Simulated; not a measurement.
All-electron atom: At+ in [Hg] 6p4 (the NIST ground configuration).

Method: Dirac Kohn-Sham, PBE, spin-unpolarised, spherical densities, point nucleus; open shells fill j = l - 1/2 first; computed with a radial shooting solver on a logarithmic mesh with Libxc functionals.

Energy parts (hartree):
| part | energy |
|---|---|
| total | -22927.3269 |
| kinetic | 27081.7788 |
| electron-nucleus | -58326.7488 |
| Hartree | 8733.0993 |
| exchange-correlation | -415.4562 |

Orbitals (lengths in bohr, moments of r in powers of bohr):
orbital,occ.,eigenvalue (hartree),<1/r>,<r>
1s1/2,2,-3519.364,107.4,0.01528
2s1/2,2,-637.6438,26.72,0.06355
2p1/2,2,-613.0795,26.64,0.05196
2p3/2,4,-517.5030,20.80,0.06126
3s1/2,2,-155.7798,9.780,0.1652
3p1/2,2,-144.6842,9.682,0.1559
3p3/2,4,-123.1373,8.149,0.1728
3d3/2,4,-105.1344,8.051,0.1498
3d5/2,6,-100.6054,7.719,0.1549
4s1/2,2,-36.92042,4.167,0.3630
4p1/2,2,-32.05676,4.054,0.3632
4p3/2,4,-26.67603,3.526,0.3983
4d3/2,4,-18.81079,3.334,0.4000
4d5/2,6,-17.80783,3.218,0.4110
4f5/2,6,-7.55974,2.905,0.4149
4f7/2,8,-7.32111,2.861,0.4208
5s1/2,2,-7.13616,1.770,0.7893
5p1/2,2,-5.40078,1.652,0.8349
5p3/2,4,-4.30527,1.458,0.9206
5d3/2,4,-1.84306,1.197,1.102
5d5/2,6,-1.69916,1.153,1.139
6s1/2,2,-1.00559,0.6736,1.929
6p1/2,2,-0.61058,0.5633,2.280
6p3/2,2,-0.48878,0.4910,2.581

The highest occupied level is 6p3/2 at -13.300 eV. Summed over all electrons, <r^2> = 63.26 bohr^2, which gives a Langevin (diamagnetic) susceptibility term of -50.1 x 10^-6 cm^3/mol.

Time and hardware: the run behind this took 0.12 s on one thread (processor not recorded).
